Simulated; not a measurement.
Re3+, configuration [Xe] 4f14 5d4 (the NIST ground configuration). Method: Dirac Kohn-Sham, PBEsol, spin-unpolarised, spherical densities, point nucleus; open shells fill j = l - 1/2 first; computed with a radial shooting solver on a logarithmic mesh with Libxc functionals.

Unscreened Slater integrals over Kohn-Sham orbitals (eV). Large and small components are both included. Empty in this configuration: 5d5/2.

integral,value
"F0(5d3/2,5d3/2)",14.848
"F2(5d3/2,5d3/2)",7.7581
"F0(5d3/2,4f7/2)",19.088
"F2(5d3/2,4f7/2)",4.5533
"G3(5d3/2,4f7/2)",1.5219
"G5(5d3/2,4f7/2)",1.1906
"F0(5d3/2,4f5/2)",19.117
"F2(5d3/2,4f5/2)",4.4880
"G1(5d3/2,4f5/2)",1.6637
"G3(5d3/2,4f5/2)",1.4782
"F0(5d3/2,5p3/2)",16.799
"F2(5d3/2,5p3/2)",8.3992
"G1(5d3/2,5p3/2)",10.231
"G3(5d3/2,5p3/2)",6.3195
"F0(5d3/2,5d5/2)",14.645
"F2(5d3/2,5d5/2)",7.6494
"G2(5d3/2,5d5/2)",7.6421
"G4(5d3/2,5d5/2)",5.0609
"F0(4f7/2,4f7/2)",42.886
"F2(4f7/2,4f7/2)",20.838
"F4(4f7/2,4f7/2)",13.169
"F6(4f7/2,4f7/2)",9.5016
"F0(4f7/2,4f5/2)",43.200
"F2(4f7/2,4f5/2)",20.993
"F4(4f7/2,4f5/2)",13.267
"G2(4f7/2,4f5/2)",20.907
"G4(4f7/2,4f5/2)",13.215
"G6(4f7/2,4f5/2)",9.5362
"F0(4f7/2,5p3/2)",24.499
"F2(4f7/2,5p3/2)",7.6556
"G2(4f7/2,5p3/2)",3.2027
"G4(4f7/2,5p3/2)",2.6229
"F0(4f7/2,5d5/2)",18.621
"F2(4f7/2,5d5/2)",4.3140
"F4(4f7/2,5d5/2)",2.0191
"G1(4f7/2,5d5/2)",1.5820
"G3(4f7/2,5d5/2)",1.4097
"G5(4f7/2,5d5/2)",1.1065
"F0(4f5/2,4f5/2)",43.520
"F2(4f5/2,4f5/2)",21.154
"F4(4f5/2,4f5/2)",13.371
"F0(4f5/2,5p3/2)",24.556
"F2(4f5/2,5p3/2)",7.5710
"G2(4f5/2,5p3/2)",3.1024
"G4(4f5/2,5p3/2)",2.5533
"F0(4f5/2,5d5/2)",18.648
"F2(4f5/2,5d5/2)",4.2511
"F4(4f5/2,5d5/2)",1.9769
"G1(4f5/2,5d5/2)",1.5191
"G3(4f5/2,5d5/2)",1.3657
"G5(4f5/2,5d5/2)",1.0745
"F0(5p3/2,5p3/2)",19.945
"F2(5p3/2,5p3/2)",10.758
"F0(5p3/2,5d5/2)",16.491
"F2(5p3/2,5d5/2)",8.1403
"G1(5p3/2,5d5/2)",9.7626
"G3(5p3/2,5d5/2)",6.0317
"F0(5d5/2,5d5/2)",14.452
"F2(5d5/2,5d5/2)",7.5550
"F4(5d5/2,5d5/2)",5.0024

The calculation behind this took 0.21 s on one thread (processor not recorded).
